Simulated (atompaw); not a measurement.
## germanium (Ge): PAW (atompaw) pseudisation with PBE, scalar-relativistic reference atom.

The input file (atompaw 4.2.0.5):

```
Ge 32
GGA-PBE scalarrelativistic loggrid 1500 logderivrange -5 5 251
4 4 3 0 0 0
4 1 1
0 0 0
c
c
c
v
c
c
v
v
2
2.55 2.30 2.30 2.50
y
3.05
n
y
-0.25
n
y
0.05
n
custom polynom2 7 10 vanderbiltortho sinc
3 1 troulliermartins
2.55
1.60
2.55
2.55
1.15
1.15
PWSCFOUT
UPFDX 0.0125d0 UPFXMIN -7.d0 UPFZMESH 32.d0
END
```

Command:

```bash
atompaw < Ge.input > Ge.log
```

Output (summary file):

```
Completed calculations for Ge (AE)

 Exchange-correlation type: GGA, Perdew-Burke-Ernzerhof

 Radial integration grid is logarithmic
 r0 =   2.6318935E-04 h =   8.4220592E-03   n =      1500 rmax =   8.0000000E+01

 Scalar relativistic calculation

 AEatom converged in  31 iterations
   nz     =  32.00
   delta  =       8.303565609826E-17

 All Electron Orbital energies:
  n  l      occupancy      energy
  1  0      2.0000000E+00 -8.0630123E+02
  2  0      2.0000000E+00 -1.0148932E+02
  3  0      2.0000000E+00 -1.3047247E+01
  4  0      2.0000000E+00 -1.4596086E+00
  2  1      6.0000000E+00 -8.8768652E+01
  3  1      6.0000000E+00 -9.1613994E+00
  4  1      1.0000000E+00 -8.2630483E-01
  3  2      1.0000000E+01 -2.8163792E+00

 Total energy
   Total                    :    -4197.11923603894502

 ---
 Completed calculations for Ge (SC)

 Exchange-correlation type: GGA, Perdew-Burke-Ernzerhof

 Radial integration grid is logarithmic
 r0 =   2.6318935E-04 h =   8.4220592E-03   n =      1500 rmax =   8.0000000E+01

 Scalar relativistic calculation

 SCatom converged in   1 iterations
   nz     =  32.00
   delta  =       8.199468903549E-17

 Valence Electron Orbital energies:
  n  l      occupancy      energy
   4  0      2.0000000E+00 -1.4596086E+00
   4  1      1.0000000E+00 -8.2630483E-01
   3  2      1.0000000E+01 -2.8163792E+00

 Total energy
   Total                    :    -4197.11923604042931
   Valence                  :     -314.66212359194571

 PAW parameters:
       lmax =            2
         rc =    2.5530906089913028
        irc =         1091
   rc_shape =    2.3076483027943677
    rc_vloc =    2.3076483027943677
    rc_core =    2.5104418143181322
   Vloc: Norm-conserving Troullier-Martins with l= 3;e=   1.0000E+00
   Projector type: improved polynomial pseudization + Vanderbilt ortho.
   Sinc^2 compensation charge shape zeroed at   2.3076E+00

 Number of basis functions     6
 No.   n  nodes  l      Energy         Cp coeff         Occ
  1    4    3    0   -0.1459609E+01 -0.8683208E+01  0.2000000E+01
  2  999    4    0    0.3050000E+01 -0.1454530E+01  0.0000000E+00
  3    4    2    1   -0.8263048E+00  0.3197978E+02  0.1000000E+01
  4  999    3    1   -0.2500000E+00  0.4975583E+01  0.0000000E+00
  5    3    0    2   -0.2816379E+01 -0.1394380E+01  0.1000000E+02
  6  999    1    2    0.5000000E-01  0.5324262E+02  0.0000000E+00

 Eigenvalues of overlap operator (in the basis of projectors):
    1        4.20895826E-01
    2        6.15342081E-01
    3        5.93333817E+00
    4        5.19542733E+02
    5        2.62313683E+03
    6        9.21888474E+03

 Orbital leakage outside PAW augmentation regions
   orb  is_core?  %out_of_sphere
   1 0    T           0.00
   2 0    T           0.00
   3 0    T           0.00
   4 0    F          21.66
   2 1    T           0.00
   3 1    T           0.00
   4 1    F          43.90
   3 2    F           0.20

 Summary of PAW energies
   Total valence energy     :   -314.66214981922121
   Smooth energy            :     20.13914150687877
   One center               :   -334.80129132610000
   Smooth kinetic           :     25.95977554304787
   Vloc energy              :     -5.40165141851708
   Smooth exch-corr         :     -4.32705010463096
   One-center xc            :   -154.22624319787730
```

Note: ghost state, extra bound levels that the all-electron valence spectrum of the same l lacks: s at -35.8 eV. A true bound ghost makes a file unfit for plane-wave use.

The run took about 2.5 s on one core of a shared server CPU.
